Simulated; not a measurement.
Fr IV, 84 electrons, occupied as [Hg] 6p4. Method: Dirac Kohn-Sham, AM05, spin-unpolarised, spherical densities, point nucleus; open shells fill j = l - 1/2 first; computed with a radial shooting solver on a logarithmic mesh with Libxc functionals.

Spin-orbit splittings of the eigenvalues, e(l+1/2) - e(l-1/2), with zeta = 2 splitting/(2l+1) and mean radii in bohr:

shell,occ.,splitting (eV),zeta (eV),<r> j=l-1/2,<r> j=l+1/2
2p,6,2907,1938,0.05012,0.05968
3p,6,659.5,439.7,0.1507,0.1680
3d,10,137.5,54.99,0.1453,0.1505
4p,6,167.1,111.4,0.3496,0.3852
4d,10,31.08,12.43,0.3851,0.3962
4f,14,7.625,2.179,0.3944,0.4001
5p,6,36.04,24.02,0.7885,0.8714
5d,10,5.020,2.008,1.013,1.045
6p,4,5.538,3.692,1.926,2.136

Time and hardware: the calculation behind this took 0.18 s on one thread (processor not recorded).
